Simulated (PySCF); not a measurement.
C₃H₉O₂Si, charge -1, singlet, geometry from GFN2-xTB (a state made from the parent by changing its charge) (in this run its highest filled SCF level lies above zero, so its values depend strongly on the basis, on diffuse functions most of all); DF-BLYP/STO-3G (PySCF).

Here is a job for PySCF.
```python
from pyscf import gto, scf, dft

mol = gto.M(
    atom='''
C     2.468423    0.304777    0.591192
C     1.601921    0.337097   -0.668718
O     0.340213    0.813365   -0.427740
Si   -0.759264   -0.261522    0.292886
C    -2.407210    0.609490   -0.108393
O    -0.605525   -1.735167   -0.121187
H     2.013658   -0.384145    1.295940
H     3.480711   -0.023877    0.356825
H     2.505331    1.294494    1.043108
H     1.551147   -0.684410   -1.073877
H     2.080056    0.986852   -1.424421
H    -0.579328    0.032238    1.757781
H    -3.191469    0.135859    0.478720
H    -2.676943    0.500663   -1.155606
H    -2.409784    1.669867    0.128048
''',
    basis='sto-3g',
    charge=-1,
    spin=0,
    verbose=4,
)

mf = dft.RKS(mol)
mf.xc = 'blyp'
mf = mf.density_fit(auxbasis='def2-universal-jkfit')
mf.kernel()
```

The log (banner, timings and long lists left out):

```
PySCF version 2.14.0

[INPUT] verbose = 4
[INPUT] num. atoms = 15
[INPUT] num. electrons = 58
[INPUT] charge = -1
[INPUT] spin (= nelec alpha-beta = 2S) = 0
[INPUT] symmetry False subgroup None
[INPUT] Mole.unit = angstrom
[INPUT] Symbol           X                Y                Z      unit          X                Y                Z       unit  Magmom
[INPUT]  1 C      2.468423000000   0.304777000000   0.591192000000 AA    4.664643429577   0.575945059067   1.117190967034 Bohr   0.0
[INPUT]  2 C      1.601921000000   0.337097000000  -0.668718000000 AA    3.027191963189   0.637021007413  -1.263693874567 Bohr   0.0
[INPUT]  3 O      0.340213000000   0.813365000000  -0.427740000000 AA    0.642909394017   1.537037089307  -0.808311452521 Bohr   0.0
[INPUT]  4 Si    -0.759264000000  -0.261522000000   0.292886000000 AA   -1.434801016242  -0.494204955549   0.553474325719 Bohr   0.0
[INPUT]  5 C     -2.407210000000   0.609490000000  -0.108393000000 AA   -4.548967624314   1.151769175661  -0.204833083820 Bohr   0.0
[INPUT]  6 O     -0.605525000000  -1.735167000000  -0.121187000000 AA   -1.144276411577  -3.278990410383  -0.229010239858 Bohr   0.0
[INPUT]  7 H      2.013658000000  -0.384145000000   1.295940000000 AA    3.805262128539  -0.725928842121   2.448971673869 Bohr   0.0
[INPUT]  8 H      3.480711000000  -0.023877000000   0.356825000000 AA    6.577590508761  -0.045120990676   0.674301524398 Bohr   0.0
[INPUT]  9 H      2.505331000000   1.294494000000   1.043108000000 AA    4.734389441383   2.446239129893   1.971188438343 Bohr   0.0
[INPUT] 10 H      1.551147000000  -0.684410000000  -1.073877000000 AA    2.931243008941  -1.293347456914  -2.029333421470 Bohr   0.0
[INPUT] 11 H      2.080056000000   0.986852000000  -1.424421000000 AA    3.930736163758   1.864880005479  -2.691765576079 Bohr   0.0
[INPUT] 12 H     -0.579328000000   0.032238000000   1.757781000000 AA   -1.094771256292   0.060920990804   3.321724676964 Bohr   0.0
[INPUT] 13 H     -3.191469000000   0.135859000000   0.478720000000 AA   -6.031002345040   0.256736301557   0.904649690352 Bohr   0.0
[INPUT] 14 H     -2.676943000000   0.500663000000  -1.155606000000 AA   -5.058689121072   0.946115950703  -2.183778847904 Bohr   0.0
[INPUT] 15 H     -2.409784000000   1.669867000000   0.128048000000 AA   -4.553831779359   3.155591294449   0.241975650798 Bohr   0.0

nuclear repulsion = 319.726495213157
number of shells = 29
number of NR pGTOs = 129
number of NR cGTOs = 43
basis = sto-3g
ecp = {}

******** <class 'pyscf.df.df_jk.DFRKS'> ********
method = DFRKS
initial guess = minao
damping factor = 0
level_shift factor = 0
DIIS = <class 'pyscf.scf.diis.CDIIS'>
diis_start_cycle = 1
diis_space = 8
diis_damp = 0
SCF conv_tol = 1e-09
SCF conv_tol_grad = None
SCF max_cycles = 50
direct_scf = False
XC library pyscf.dft.libxc version 7.1.2
    S. Lehtola, C. Steigemann, M. J. T. Oliveira, and M. A. L. Marques,  SoftwareX 7, 1–5 (2018)
XC functionals = blyp
    A. D. Becke,  Phys. Rev. A 38, 3098 (1988)
    C. Lee, W. Yang, and R. G. Parr,  Phys. Rev. B 37, 785 (1988)
    B. Miehlich, A. Savin, H. Stoll, and H. Preuss,  Chem. Phys. Lett. 157, 200 (1989)
radial grids:
    Treutler-Ahlrichs [JCP 102, 346 (1995); DOI:10.1063/1.469408] (M4) radial grids

becke partition: Becke, JCP 88, 2547 (1988); DOI:10.1063/1.454033
pruning grids: <function nwchem_prune>
grids dens level: 3
symmetrized grids: False
atomic radii adjust function: <function treutler_atomic_radii_adjust>
small_rho_cutoff = 0
Set gradient conv threshold to 3.16228e-05
Initial guess from minao.
tot grids = 177976
init E= -552.959543976941
  HOMO = -0.309043126959567  LUMO = 0.0852637651924879  gap/eV = 10.72964
cycle= 1 E= -552.117993121115  delta_E= 0.842  |g|= 0.912  |ddm|= 4.69
  HOMO = 0.467365477832762  LUMO = 0.514260269002861  gap/eV = 1.27607
cycle= 2 E= -548.255819356592  delta_E= 3.86  |g|= 3.43  |ddm|= 6.89
  HOMO = 0.286214089008892  LUMO = 0.53572568917098  gap/eV = 6.78956
cycle= 3 E= -552.386763102557  delta_E= -4.13  |g|= 0.583  |ddm|= 5.78
  HOMO = 0.298953741032982  LUMO = 0.492919418222324  gap/eV = 5.27807
cycle= 4 E= -552.452604167624  delta_E= -0.0658  |g|= 0.353  |ddm|= 1.21
  HOMO = 0.281370658234236  LUMO = 0.494979419483756  gap/eV = 5.81259
cycle= 5 E= -552.48628323863  delta_E= -0.0337  |g|= 0.097  |ddm|= 0.43
  HOMO = 0.274066835486652  LUMO = 0.495940834169421  gap/eV = 6.03750
cycle= 6 E= -552.488657004773  delta_E= -0.00237  |g|= 0.05  |ddm|= 0.109
  HOMO = 0.266542659534364  LUMO = 0.49544097496962  gap/eV = 6.22864
cycle= 7 E= -552.489455814665  delta_E= -0.000799  |g|= 0.0104  |ddm|= 0.0713
  HOMO = 0.26574113421604  LUMO = 0.495407830868032  gap/eV = 6.24955
cycle= 8 E= -552.489491297042  delta_E= -3.55e-05  |g|= 0.00163  |ddm|= 0.0172
  HOMO = 0.265612326895091  LUMO = 0.495519186022442  gap/eV = 6.25608
cycle= 9 E= -552.489492123094  delta_E= -8.26e-07  |g|= 0.000433  |ddm|= 0.00269
  HOMO = 0.265542422953902  LUMO = 0.495476939858028  gap/eV = 6.25684
cycle= 10 E= -552.489492191492  delta_E= -6.84e-08  |g|= 7.94e-05  |ddm|= 0.000899
  HOMO = 0.265554533962914  LUMO = 0.495481397359837  gap/eV = 6.25663
cycle= 11 E= -552.489492193736  delta_E= -2.24e-09  |g|= 8.52e-06  |ddm|= 0.000137
  HOMO = 0.265555104924771  LUMO = 0.495481702542348  gap/eV = 6.25662
cycle= 12 E= -552.489492193761  delta_E= -2.54e-11  |g|= 3.6e-06  |ddm|= 1.34e-05
  HOMO = 0.265556303497365  LUMO = 0.495481207808332  gap/eV = 6.25658
Extra cycle  E= -552.48949219374  delta_E= 2.11e-11  |g|= 8.05e-06  |ddm|= 1.81e-05
converged SCF energy = -552.48949219374
```
